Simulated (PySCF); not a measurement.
Metal–ligand bonds in Zn(CH3)1–Y. Gas-phase values, no solvent. One relaxed conformer stands for each flexible species; it need not be the lowest. Multiplicities are imposed; where one is given, others were not computed. Strings in code marks are SMILES.

The charge on the central atom (Mulliken) from two functionals at the same geometries (PBE-D3(BJ)/def2-SVP), both in PySCF: PBE-D3(BJ)/def2-TZVP and TPSSh-D3(BJ)/def2-TZVP. 

```tsv
species	PBE-D3(BJ)/def2-TZVP (e)	TPSSh-D3(BJ)/def2-TZVP (e)
Y = Cl ([Zn(CH3)(Cl)])	0.38	0.45
Y = F	0.50	0.57
Y = CH3	0.31	0.36
Y = OCH3 ([Zn(CH3)(OCH3)])	0.36	0.44
```

Over these rows, drawn at random from the members with no instability flagged (it was tested for open shells, ions and some series alone), PBE minus TPSSh-D3(BJ): mean -0.06 e, from -0.07 e to -0.05 e.
